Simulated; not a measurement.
CH8AlNSi can be A, `N[SiH2][CH2][AlH2]`, or B, `C[NH][AlH][SiH3]`.

Program: an electronic-structure code. Geometries: PBE0-D4/def2-TZVP. ΔE: electronic, gas phase. CCSD(T)/CBS is the MP2 limit (def2-TZVPP, def2-QZVPP) plus CCSD(T) − MP2 in def2-TZVPP, frozen cores. DFT in def2-TZVPP. B3LYP here is the variant with VWN-RPA as its local correlation; programs differ in this. One conformer a species, not always the lowest.

A:

Z-matrix (Å, degrees):
```
Si
C 1 1.858
N 1 1.722 2 111.0
H 1 1.491 2 111.6 3 -117.7
H 1 1.498 2 107.3 3 126.1
Al 2 1.947 1 114.6 3 169.0
H 2 1.096 1 107.6 3 47.5
H 2 1.097 1 107.9 3 -69.6
H 3 1.008 1 119.6 2 55.0
H 3 1.008 1 119.2 2 -163.7
H 6 1.588 2 119.7 1 -89.6
H 6 1.588 2 120.5 1 90.7
```

B:

Z-matrix (Å, degrees):
```
C
N 1 1.447
H 1 1.096 2 112.3
H 1 1.096 2 112.3 3 121.5
H 1 1.092 2 109.9 3 -119.3
Al 2 1.770 1 129.7 3 119.3
H 2 1.010 1 111.7 3 -60.7
Si 6 2.452 2 118.9 1 -0.0
H 6 1.588 2 116.2 1 180.0
H 8 1.492 6 113.2 2 -0.3
H 8 1.492 6 111.3 2 120.3
H 8 1.492 6 111.3 2 -120.9
```

Problem. Which is lower in electronic energy at CCSD(T)/CBS, and by how much? (Estimate.)

Solution. The program gave: A, by 35.7 kJ/mol.

Problem. Give E(B) − E(A) in kJ/mol with B3LYP, LDA (SPW92), PBE-D4, PBE0-D4, CCSD(T)/def2-SVP, BLYP-D4, CCSD/def2-TZVPP. (An estimate is asked.)

Solution. Computed: B3LYP 24.6, LDA (SPW92) 17.0, PBE-D4 16.4, PBE0-D4 24.8, CCSD(T)/def2-SVP 1.9, BLYP-D4 20.9, CCSD/def2-TZVPP 31.8. None reverses the order clearly.

Problem. Does the order hold for the free energy at 298.15 K (harmonic terms from PBE0-D4)? (Best estimate.)

Solution. Computed: Yes: G(B) − G(A) = +44.4 kJ/mol, for one conformer each. Modes under 60 cm⁻¹, often nearly free rotors, make the harmonic entropy too high.

Largest T1 diagnostic: 0.013.

From PBE to PBE0 (25 % exact exchange), in def2-TZVPP and without D4, E(B) − E(A) moves by +8.8 kJ/mol. At CCSD(T), def2-SVP lies −33.9 kJ/mol from the extrapolated value and def2-TZVPP −5.1 kJ/mol.

Wall-clock times of runs on species here (12 atoms): BLYP-D4/def2-TZVPP single point (2 runs), 1.6 to 2.3 s each; PBE-D4/def2-TZVPP single point (2 runs), 1.9 to 2.6 s each; PBE0-D4/def2-TZVPP single point (2 runs), 3 to 3.6 s each; MP2/def2-QZVPP single point (2 runs), 15 to 20 s each; CCSD(T)/def2-TZVPP single point (2 runs), 64 to 98 s each; PBE0-D4/def2-TZVP vibrational analysis (2 runs), 2.1 to 2.3 min each. They ran on 4 threads of Arm Neoverse V1 or Intel Xeon Platinum 8375C. The hosts were shared with other jobs. The program was a development build.
